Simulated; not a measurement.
Bh, 107 electrons, occupied as [Rn] 5f14 6d5 7s2.

Method: non-relativistic Kohn-Sham, exchange-only B88, spin-polarised, spherical densities, point nucleus; open shells are filled with parallel spins first (spin-orbit coupling, left out, can overturn this in heavy ions); relativity is left out, which matters for an element this heavy; computed with a radial shooting solver on a logarithmic mesh with Libxc functionals.

Energy parts (eV):
part                   energy
total              -999597.19
kinetic             999597.19
electron-nucleus  -2371266.41
Hartree             387127.30
exchange            -15055.27

Orbitals (lengths in bohr, moments of r in powers of bohr; r(90%) holds 90 % of the orbital's charge):
orbital  occ.  eigenvalue (eV)  r(90%)
1s up       1        -137477.8  0.0251
1s down     1        -137477.8  0.0251
2s up       1        -24586.31  0.0899
2s down     1        -24586.15  0.0899
2p up       3        -23908.44  0.0796
2p down     3        -23908.32  0.0796
3s up       1        -6512.414   0.210
3s down     1        -6512.363   0.210
3p up       3        -6169.232   0.203
3p down     3        -6169.185   0.203
3d up       5        -5527.399   0.181
3d down     5        -5527.313   0.181
4s up       1        -1779.800   0.426
4s down     1        -1779.714   0.426
4p up       3        -1612.831   0.427
4p down     3        -1612.737   0.427
4d up       5        -1299.163   0.424
4d down     5        -1299.047   0.424
4f up       7        -858.0080   0.408
4f down     7        -857.8995   0.408
5s up       1        -409.8233   0.836
5s down     1        -409.6080   0.836
5p up       3        -338.7300   0.866
5p down     3        -338.5159   0.866
5d up       5        -210.5551   0.943
5d down     5        -210.3157   0.942
5f up       7         -51.2060    1.21
5f down     7         -50.6845    1.19
6s up       1         -60.0188    1.85
6s down     1         -57.6108    1.83
6p up       3         -38.7429    2.07
6p down     3         -35.9060    2.05
6d up       5          -7.7547    3.10
6d down     0          -4.4281    3.39
7s up       1          -4.4723    5.34
7s down     1          -3.0363    6.33

The highest occupied level is 7s down at -3.036 eV. The configuration is held as typed, so some empty levels lie below it. Virial ratio -V/T = 2.00000. The spin density at the nucleus is 0.687 e/bohr^3 (1s -0.021, 2s -0.120, 3s -0.169, 4s 0.002, 5s 0.379, 6s -5.723, 7s 6.338). Spin moment in Bohr magnetons: 5.

Cost: the run behind this needed 0.52 s (wall time) on one thread (processor not recorded).
